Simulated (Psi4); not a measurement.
N$_{2}$O, triplet, at a GFN2-xTB geometry (a higher spin typed on purpose: for a closed-shell molecule this is an excited state).

Here is a job for Psi4.
```
memory 2 GB

molecule mol {
0 3
  N    -1.112080    0.187701   -0.087967
  N    -0.066697   -0.372410    0.096626
  O     1.031429    0.161620   -0.007577
}

set basis def2-svp
set reference uks

energy('pbe')
print_variables()
```

### Question
What nuclear repulsion energy does Psi4 1.11 with PBE/def2-SVP give?

### Answer
59.5981 Eh

### Question
Estimate the dipole moment that PBE/def2-SVP returns for this input.

### Answer
0.66 D

### Question
Give the number of basis functions at the level PBE/def2-SVP.

### Answer
42

### Question
What is the computed total energy (PBE/def2-SVP)?

### Answer
-184.2299 Eh

### Question
Estimate the <S^2> that PBE/def2-SVP returns for this input.

### Answer
2.003

These values belong to the state on which the SCF converged, which isn't shown to be the lowest.
